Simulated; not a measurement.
Problem. Species: Np I. Configuration: [Rn] 5f4 6d1 7s2 (the NIST ground configuration). Calculated with a radial shooting solver on a logarithmic mesh with Libxc functionals: Dirac Kohn-Sham, BLYP, spin-unpolarised, spherical densities, point nucleus; open shells fill j = l - 1/2 first. Some entries of the table are withheld. Estimate them.

| orbital | occ. | eigenvalue (eV) | <r^2> (bohr^2) |
|---|---|---|---|
| 1s1/2 | 2 | -118947.9 | 0.0002533 |
| 2s1/2 | 2 | -22305.07 | 0.003728 |
| 2p1/2 | 2 | -21509.51 | 0.002564 |
| 2p3/2 | 4 | -17466.37 | 0.003729 |
| 3s1/2 | 2 | -5649.970 | 0.02413 |
| 3p1/2 | 2 | -5289.654 | 0.02166 |
| 3p3/2 | 4 | -4355.355 | 0.02778 |
| 3d3/2 | 4 | (1) | 0.02081 |
| 3d5/2 | 6 | (2) | 0.02244 |
| 4s1/2 | 2 | -1448.815 | 0.1117 |
| 4p1/2 | 2 | -1286.228 | 0.1113 |
| 4p3/2 | 4 | -1041.288 | 0.1387 |
| 4d3/2 | 4 | (3) | 0.1377 |
| 4d5/2 | 6 | (4) | 0.1463 |
| 4f5/2 | 6 | -400.4491 | 0.1392 |
| 4f7/2 | 8 | -388.6507 | 0.1434 |
| 5s1/2 | 2 | -323.5600 | 0.4771 |
| 5p1/2 | 2 | -259.9983 | 0.5177 |
| 5p3/2 | 4 | -201.1994 | 0.6454 |
| 5d3/2 | 4 | -108.4764 | 0.8149 |
| 5d5/2 | 6 | -99.7434 | 0.8698 |
| 6s1/2 | 2 | -49.1255 | 2.319 |
| 6p1/2 | 2 | -30.7042 | 2.928 |
| 6p3/2 | 4 | -21.1568 | 3.909 |
| 7s1/2 | 2 | -4.1056 | 18.41 |
| 5f5/2 | 4 | -4.0451 | 2.499 |
| 5f7/2 | 0 | -3.0960 | 2.727 |
| 6d3/2 | 1 | -2.3072 | 12.18 |
| 6d5/2 | 0 | -1.8111 | 14.35 |

Solution. 
(1) 3d3/2 eigenvalue (eV): -3789.660
(2) 3d5/2 eigenvalue (eV): -3601.375
(3) 4d3/2 eigenvalue (eV): -783.8406
(4) 4d5/2 eigenvalue (eV): -738.9833

Run time: the run behind this took 0.26 s (wall time) on one thread (processor not recorded).
